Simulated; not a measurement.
Reaction (redistribution): `[CH3][AlH][GeH2][CH3]` + `NCC[SiH2]F` → `[CH3][AlH][CH2][SiH2]F` + `[CH3][GeH2][CH2]N`

Program: an electronic-structure code. Geometries: PBE0-D4/def2-TZVP. ΔE: electronic, gas phase. CBS: MP2 limit from def2 TZ/QZ plus the TZ coupled-cluster correction, frozen cores. Functionals use def2-TZVPP. B3LYP here is the variant with VWN-RPA as its local correlation; programs differ in this. For Ge outer-core shells are correlated without core-valence functions, which leaves a few kJ/mol of doubt a bond. Scalar relativity is left out up to krypton. Each species was taken in one conformer, which may not be the lowest.

(1) Is it downhill or uphill in electronic energy at CCSD(T)/CBS, and by how much? (Best estimate.)

(2) What do these levels give: PBE-D4, r2SCAN-D4, ωB97M-V, B3LYP, HF/def2-TZVPP, CCSD/def2-TZVPP? (An estimate is asked.)

Largest T1 diagnostic among the species: 0.011.

## Answers

(1) Computed: Downhill: ΔE = -0.15 eV.

(2) The program gave: PBE-D4 -0.06, r2SCAN-D4 -0.14, ωB97M-V -0.18, B3LYP -0.10, HF/def2-TZVPP -0.09, CCSD/def2-TZVPP -0.14 eV.

In def2-TZVPP, CCSD(T) changes the Hartree–Fock value by −0.06 eV (the triples alone add −0.01 eV) and MP2 changes it by −0.13 eV.

Wall-clock times of runs on species here (13 atoms): PBE-D4/def2-TZVPP single point (4 runs), 2.4 to 3.3 s each; CCSD(T)/def2-TZVPP single point (4 runs), 3.7 to 5 min each. They ran on 4 threads of Arm Neoverse V1 or Arm Neoverse V2. The hosts were shared, and the program was a development build.
